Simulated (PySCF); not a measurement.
# Structure elucidation problem

An unknown has the formula C₄H₁₂NPSi₂. Its calculated NMR data are:

¹H NMR (300 MHz, computed): δ 6.38 (m, 1H), 6.26 (m, 1H), 5.74 (m, 1H), 5.35 (m, 1H), 5.23 (m, 2H), 5.12 (m, 1H), 4.78 (s, 3H), 1.21 (m, 2H).

¹³C{¹H} NMR (computed): δ 144.9 (CH), 142.3 (CH), 122.1 (CH), 117.8 (CH2).

Calculated, not measured (PySCF 2.14.0 with density-fitted response routines): GFN2-xTB geometry, NMR shieldings at PBE0/pcSseg-1/GIAO. Relativity neglected, isolated molecule, equivalent nuclei averaged, one computed conformer.

References, each an isolated molecule treated in the same way: TMS for ¹H (31.72 ppm) and ¹³C (186.93 ppm).

Task: Which candidate is it?
A. C=C/C=C/N([SiH3])[SiH2]P
B. CN(C)[SiH2]C#C[SiH2]P
C. C=C/C=C\N([SiH3])[SiH2]P
D. C=C(/C=N/[SiH2]P)C[SiH3]

Result: A. 

4 carbon signals for 4 carbons: no two carbons are equivalent. Carbon types of the structure: 3 × CH, 1 × CH2, leaving 7 H on heteroatoms. δC 144.9: alkene carbon bearing nitrogen; an sp2 carbon further deshielded by the attached heteroatom. δC 142.3: alkene CH; an sp2 carbon of a C=C bond. δC 122.1: β carbon of an enol-ether or enamine type C=C. δC 117.8: terminal =CH2 carbon; an sp2 carbon of a C=C bond. δH 6.38: hydrogen on an alkene CH; a vinylic proton, deshielded by the sp2 carbon and the C=C anisotropy.

The others: C=C(/C=N/[SiH2]P)C[SiH3] would give 7 signals for carbon-bound and other non-exchanging H, not 8; C=C/C=C\N([SiH3])[SiH2]P has carbons computed at 142.8, 142.0, 130.1, 122.2; CN(C)[SiH2]C#C[SiH2]P would give 3 carbon signals, not 4.

Splittings by ³¹P in the carbon and heteronuclear signals aren't shown, as no couplings were computed. Shifts are as computed. Against solution values, carbons near 30 ppm lie about +3 ppm off and those near 130 ppm about +5 ppm. Of 1309 compounds with measured shifts, 239 miss one by over three times the rms of a fit or turn the order of signals round; such compounds aren't used in these exercises. Multiplicities follow the n + 1 count of equivalent neighbours, as no J values were calculated; m marks all less simple cases, F and P coupling included.

Run times: 4 timed runs behind this (PBE0/pcSseg-1 NMR shielding; inputs of 20 atoms) needed 40 to 83 s of wall time each, on one thread of Arm Neoverse N1 or Arm Neoverse V1. The hosts were shared with other jobs.
